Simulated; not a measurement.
Computed with an electronic-structure code on PBE0-D4/def2-TZVP structures; ΔE is electronic, products minus reactants. CCSD(T)/CBS is the MP2 limit (def2-TZVPP, def2-QZVPP) plus CCSD(T) − MP2 in def2-TZVPP, frozen cores. Functionals use def2-TZVPP. B3LYP here is the variant with VWN-RPA as its local correlation; programs differ in this. Elements past krypton have def2 core potentials. For Sb outer-core shells are correlated without core-valence functions, which leaves a few kJ/mol of doubt a bond. One conformer a species, not always the lowest.

`CC[O][SbH][CH3]` + `[SiH3][SbH2]` → `CC[SiH2][SbH2]` + `[CH3][SbH][OH]`  (formal exchange of groups at a C–O bond)

| level | ΔE (kcal/mol) |
| --- | --- |
| PBE-D4 | -16.7 |
| ωB97M-V | -16.7 |
| PBE0 | -17.1 |
| B3LYP | -15.5 |

(1) What does CCSD(T)/CBS give? (An estimate is asked.)

Largest T1 diagnostic among the species: 0.014.

## Answers

(1) The program gave: -17.5 kcal/mol. The listed levels differ from it by 0.8, 0.8, 0.4, 2.0 kcal/mol.

In def2-TZVPP, CCSD(T) changes the Hartree–Fock value by −2.5 kcal/mol (the triples alone add −0.1 kcal/mol) and MP2 changes it by −4.4 kcal/mol.

CCSD(T)/CBS has its own doubt, a few kJ/mol and more with outer-core shells, so smaller differences from it don't rank the levels.

Wall-clock times of runs on species here: PBE0-D4/def2-TZVP vibrational analysis (2 runs), 84 to 92 s each. They ran on 2 threads of Arm Neoverse V2 (where recorded). Some shared hosts; development build.
